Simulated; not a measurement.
Species: Mt. Configuration: [Hg] 5f14 6p5 6d8 7s2 (a chosen configuration; the ground configuration is not known).

All-electron calculation, Dirac Kohn-Sham, PBE, spin-unpolarised, spherical densities, finite nucleus; open shells fill j = l - 1/2 first; Fermi nuclear charge, rms radius 6.02 fm (estimated from 0.836 A^(1/3) + 0.57 fm). Program: a radial shooting solver on a logarithmic mesh with Libxc functionals.

Energy parts (hartree):
total: -43948.9428
kinetic: 60891.9838
electron-nucleus: -120001.3139
Hartree: 15825.2868
exchange-correlation: -664.8994

Orbitals (lengths in bohr, moments of r in powers of bohr; <r^-3> diverges for s and p1/2; r(max) is where P^2 peaks):
orbital,occ.,eigenvalue (hartree),<r^-3>,r(max),<r^4>
1s1/2,2,-6533.449,-,0.005677,7.436e-08
2s1/2,2,-1309.693,-,0.03651,9.092e-06
2p1/2,2,-1274.646,-,0.02424,4.808e-06
2p3/2,4,-933.0237,66680,0.03572,0.00001328
3s1/2,2,-347.9774,-,0.1047,0.0003261
3p1/2,2,-330.9069,-,0.09546,0.0002646
3p3/2,4,-248.8461,17880,0.1178,0.0005503
3d3/2,4,-221.9909,3234,0.08923,0.0003331
3d5/2,6,-207.4825,2204,0.09476,0.0004025
4s1/2,2,-97.64269,-,0.2319,0.006167
4p1/2,2,-89.35917,-,0.2262,0.005975
4p3/2,4,-66.24809,5171,0.2673,0.01125
4d3/2,4,-53.30121,909.9,0.2533,0.01078
4d5/2,6,-49.45939,598.5,0.2641,0.01259
4f5/2,6,-32.43813,161.2,0.2168,0.01059
4f7/2,8,-31.32135,146.8,0.2214,0.01139
5s1/2,2,-24.47012,-,0.4640,0.09201
5p1/2,2,-20.83167,-,0.4693,0.1016
5p3/2,4,-14.37877,1435,0.5476,0.1918
5d3/2,4,-9.06686,225.2,0.5690,0.2633
5d5/2,6,-8.13885,144.9,0.5917,0.3118
6s1/2,2,-4.13666,-,0.9340,1.760
6p1/2,2,-2.88786,-,0.9869,2.456
5f5/2,6,-1.97681,27.19,0.6490,0.8190
5f7/2,8,-1.79559,24.22,0.6622,0.9133
6p3/2,3,-1.64645,255.6,1.186,5.708
7s1/2,2,-0.30423,-,2.259,104.4
6d3/2,4,-0.29017,21.94,1.472,30.04
6d5/2,4,-0.20515,12.63,1.569,46.27
7p1/2,0,-0.09340,-,2.793,424.9

The highest occupied level is 6d5/2 at -5.582 eV. Summed over all electrons, <r^2> = 82.36 bohr^2, which gives a Langevin (diamagnetic) susceptibility term of -65.2 x 10^-6 cm^3/mol. The density falls to 0.001 e/bohr^3 at r = 4.52 bohr.

Run on one thread of a shared host, so times are rough (Intel(R) Xeon(R) Platinum 8488C): 0.24 s of CPU time, 0.26 s wall, 15 iterations on 2440 mesh points.
